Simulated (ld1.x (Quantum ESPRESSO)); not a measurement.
# Building the TM potential for boron (PBEsol, scalar-relativistic).

B (Z = 5), norm-conserving Troullier–Martins (Kleinman–Bylander form), made with ld1.x (Quantum ESPRESSO) 7.5 (PBEsol, scalar-relativistic). Core none, reference 1s2 2s1 2p0 (charge +2). Waves: 2p (bound, empty): rc 2.45 bohr; 1s (bound): rc 0.35 bohr. Local part: the s channel. Core correction: none.

Occupied shells without a wave of their own: 2s. They enter only through the test configuration that unscreens the potential.

All-electron outer shells of the reference configuration (PBEsol, scalar-relativistic, ld1.x):

```json
{"shell": "1s", "level (eV)": "-210.02", "outermost node (bohr)": "–", "outermost maximum (bohr)": "0.21"}
{"shell": "2s", "level (eV)": "-31.28", "outermost node (bohr)": "0.46", "outermost maximum (bohr)": "1.39"}
{"shell": "2p", "level (eV)": "-25.27", "outermost node (bohr)": "–", "outermost maximum (bohr)": "1.27"}
```

Calculated quality:

```
Configuration tests : 5 of 7 tests not solved or not reliable; not counted: 1s2 2s1 2p2 (solver errors, printed error -43.7 eV); 1s2 2s2 2p1.3 (solver errors, printed error -7.2 eV); 1s2 2s2 2p1 (solver errors, printed error -4.6 eV); 2 more
```

A Bessel basis up to 400 Ry misses an occupied level by 0.06 Ry, so cutoffs and ghosts were not judged.

Generation and tests took about 1.9 s on one core of a shared server CPU.
